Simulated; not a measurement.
Values are calculated unless marked as measured or tabulated.
Species: neutral plutonium. Configuration: [Rn] 5f6 7s2. Code: a radial shooting solver on a logarithmic mesh with Libxc functionals. Model: Dirac Kohn-Sham, RPBE, spin-unpolarised, spherical densities, finite nucleus; open shells are shared between the two j in proportion to 2j + 1; Fermi nuclear charge, rms radius 5.8948 fm.

Radial electron density D(r) = 4 pi r^2 rho(r):

r (bohr)  D(r) (e/bohr)
0.002269          67.35
0.00315           92.06
0.004339          117.5
0.005975          138.4
0.008228          147.6
0.01142           141.6
0.01573           130.3
0.02166           134.9
0.03007           164.3
0.04141           182.9
0.05703           161.3
0.07853           150.3
0.109             177.6
0.1501            147.5
0.2068            111.4
0.287             129.8
0.3953            83.43
0.5443            44.86
0.7496            37.08
1.041             20.92
1.433             12.01
1.973             5.792
2.74              1.939
3.773            0.8439
5.195            0.3564
7.155           0.08009
9.932          0.006739
13.68         0.0001635

D(r) has 4 maxima, at r = 0.00850, 0.0408, 0.114, 0.282 bohr, and minima at 0.0176, 0.0719, 0.202 bohr, inside which lie 2.09, 10.88, 30.19 electrons.

Cost: the calculation behind this took 0.31 s (wall time) on one thread (processor not recorded).
